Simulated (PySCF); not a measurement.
Ga(H)2(Me)(PH3) (CH8GaP), SMILES P.[CH3][GaH2] (of its parts, which are bonded in the computed structure), neutral, multiplicity 1. Atoms are numbered in the order given.

```xyz
11

Ga    -0.4789    -0.6326     0.0000
H     -1.2921    -0.5672     1.3494
H     -1.2921    -0.5672    -1.3494
C      1.3090    -1.4928     0.0000
H      1.1737    -2.5879     0.0000
H      1.8995    -1.2396    -0.8950
H      1.8995    -1.2396     0.8950
P      0.2237     1.8192     0.0000
H      1.0104     2.3252     1.0691
H      1.0104     2.3252    -1.0691
H     -0.7735     2.8298     0.0000
```
Charge 0, spin multiplicity 1.

The structure is a stationary point at r2SCAN-D4/def2-SVP. The structure was generated by enumeration; whether it is a known compound was not checked.

Computed with B3LYP/def2-TZVP (PySCF).

Atomic charges (e):

```
atom  meta-Löwdin  Mulliken    IAO
----  -----------  --------  -----
Ga1          0.12      0.23   0.30
H2          -0.10     -0.13  -0.16
H3          -0.10     -0.13  -0.16
C4          -0.55     -0.50  -0.71
H5           0.12      0.12   0.15
H6           0.11      0.11   0.13
H7           0.11      0.11   0.13
P8           0.24     -0.06   0.32
H9           0.02      0.08   0.00
H10          0.02      0.08   0.00
H11          0.03      0.09   0.00
```
